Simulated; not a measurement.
Starting geometry of a relaxation: Li(Me) (intended: SMILES [Li][CH3]), bond C2-H5 stretched by 0.9 A.

```xyz
5

Li    -1.3705    -0.8450    -0.9548
C     -0.0400    -0.0426     0.1669
H      0.5439    -0.7745     0.7367
H     -0.4389     0.6503     0.9141
H      1.3053     1.0118    -0.8627
```
Charge 0, spin multiplicity 1.

The numbers are results of PBE/def2-TZVP, restricted as run, not measurements.

After 8 energy evaluations the energy has fallen by 69.9 kcal/mol and the intended bonds are there. Against the start: Newly counted as bonds: C2–H5 (2.00 → 1.11 Å). The end point (C3v): minimum.

Final geometry:
Distances (Å): Li1–C2 1.974, C2–H3 1.106, C2–H4 1.106, C2–H5 1.106; angles (°): Li1–C2–H3 112.9, Li1–C2–H4 112.9, Li1–C2–H5 112.9, H3–C2–H4 105.9, H3–C2–H5 105.9, H4–C2–H5 105.9.

Bonds are judged by distance (1.2 times the sum of covalent radii, 1.32 for bridging hydrogen, 1.5 where pieces are held stiffly; atoms across a flat four-ring of two O, N, S or halogen bridges, and doubly bridged s-block atoms, are not joined).
